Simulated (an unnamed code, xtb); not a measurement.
**Two structures of C2H7AlB**

We compare X, a doublet given by its coordinates, with Y, a doublet given by its coordinates. Both are isolated molecules in the gas phase, relaxed with BLYP-D3(BJ)/def2-SVP.

X (Å):

```xyz
11

C    -1.1674    1.1318   -0.2285
C    -1.2108    0.3017   -1.3938
Al   -0.0862   -0.6725    0.2509
B    -2.0356    0.9711    1.0296
H    -1.8932    1.7355    1.9592
H    -2.8604    0.0806    1.0873
H    -0.4094    1.9373   -0.2609
H    -0.6348    0.5487   -2.2997
H    -2.0233   -0.4361   -1.5124
H    -0.8202   -2.0071    0.6680
H     1.4604   -0.3453    0.3413
```

Close contacts (Å): C1–C2 1.43, C1–Al3 2.16, C1–B4 1.54, C2–Al3 2.22, C1–H7 1.11, C2–H8 1.10, C2–H9 1.10, Al3–H10 1.58, Al3–H11 1.58, B4–H5 1.21, B4–H6 1.22.

Y (Å):

```xyz
11

C    -2.5006    0.5001    1.4446
C    -0.7905   -1.2324    2.3883
Al   -0.2227    0.6254    1.1578
B    -1.9059   -0.9087    1.3922
H    -3.1964    0.8827    0.6785
H    -2.4302    1.1607    2.3305
H     0.2889    1.7016    2.2071
H    -2.0934   -1.6206    0.4252
H    -0.6255   -0.6674    3.3262
H    -0.1939   -2.1591    2.3354
H     0.4026    0.4539   -0.2902
```

Close contacts (Å): C1–Al3 2.30, C1–B4 1.53, C2–Al3 2.30, C2–B4 1.53, Al3–B4 2.29, C1–H5 1.10, C1–H6 1.11, C2–H9 1.11, C2–H10 1.10, Al3–H7 1.59, Al3–H11 1.59, B4–H8 1.22.

Energies in hartree; the thermal terms are from BLYP-D3(BJ)/def2-SVP harmonic frequencies (ideal gas, rigid rotor, one conformer each, 298.15 K, 1 atm) and include the zero-point energy:

|  | X | Y |
| --- | --- | --- |
| E, CCSD(T)/def2-SVP | −346.697243 | −346.696931 |
| zero-point energy | 0.074789 | 0.074556 |
| H(298 K) − E | 0.082271 | 0.082136 |
| G(298 K) − E | 0.045469 | 0.045186 |

Task: Work out ΔE, ΔE₀, ΔH and ΔG for X → Y in kJ/mol (1 Eh = 2625.50 kJ/mol) and the equilibrium ratio [Y]/[X].

Result: 1. ΔE = −346.696931 − (−346.697243) = +0.000312 Eh = +0.82 kJ/mol.
2. ΔE₀ = ΔE + ΔZPE = +0.000312 + (−0.000233) Eh = +0.21 kJ/mol.
3. ΔH = ΔE + (−0.000135) Eh = +0.46 kJ/mol.
4. ΔG = ΔE + (−0.000283) Eh = +0.08 kJ/mol, so ΔS = (ΔH − ΔG)/T = +1.3 J/(mol K).
5. kT = 0.9442 mEh, so K = [Y]/[X] = exp(−ΔG/kT) = exp(−0.03) ≈ 0.97.

The two are too close for this level to say which is favoured. An error of 4 kJ/mol in ΔG would change K by a factor of 5. Mirror images and further conformers aren't counted.

Other levels gave ΔE = +38.5 (GFN2-xTB); +0.3 (HF/STO-3G, GFN2-xTB geometries); −15.3 (r2SCAN-D4/def2-SVP, GFN2-xTB geometries); +2.7 (BLYP-D3(BJ)/def2-SVP); +1.3 (HF/def2-SVP); +12.7 (MP2/def2-SVP) kJ/mol. Open shells are spin-unrestricted, with notable spin contamination. The correlated steps freeze 8 core orbitals. Programs: unnamed code, xtb 6.7.1.

Wall time of the runs with 11 atoms in the input: unnamed code (12 runs), 0.2 s to 1.7 min each. They ran on 2 threads of Intel Xeon Platinum 8488C (Sapphire Rapids). Each time covers all that its run computed. The hosts were shared, so the times are rough. The unnamed code was a development build.
